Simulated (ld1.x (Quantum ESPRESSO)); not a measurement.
# PBE TM semilocal dataset for Cm, scalar-relativistic all-electron reference.

```
Element                 : curium (Cm)
Generator               : ld1.x (Quantum ESPRESSO) 7.5
Type                    : norm-conserving Troullier–Martins (semilocal form)
Functional              : PBE
Relativity              : scalar-relativistic
Frozen core             : [Rn] 5f7
Valence charge          : 3
Reference configuration : 6d1 7s2 7p0
Partial waves           : 7s (bound): rc 3.35 bohr; 6d (bound): rc 3.75 bohr; 7p (bound, empty): rc 3.20 bohr
Local potential         : the p channel
Core correction         : a·sin(br)/r model core, default radius (core density twice the valence density)
```

(1) Estimate the cutoffs (Ry, on a coarse ladder) from which the occupation-weighted sum of valence levels, in a spherical-Bessel basis at the reference potential, stays within 10 and 1 mRy of its value at 400 Ry.

(2) Tests: 6d1 7s1 7p0; 6d1 7s0 7p0; 6d1 7s1.5 7p0; 6d1 7s0 7p2; 6d0 7s2 7p0; 6d2 7s1 7p0; 6d1 7s0 7p1. Which has the largest error in its energy relative to the reference configuration, and how large is it?

Results:

(1) 10 Ry and 12 Ry.

(2) 6d1 7s0 7p0, with -115 meV (all-electron minus pseudo) on +19.97 eV.

Run time: the run behind this needed 3.6 s on one thread (processor not recorded).
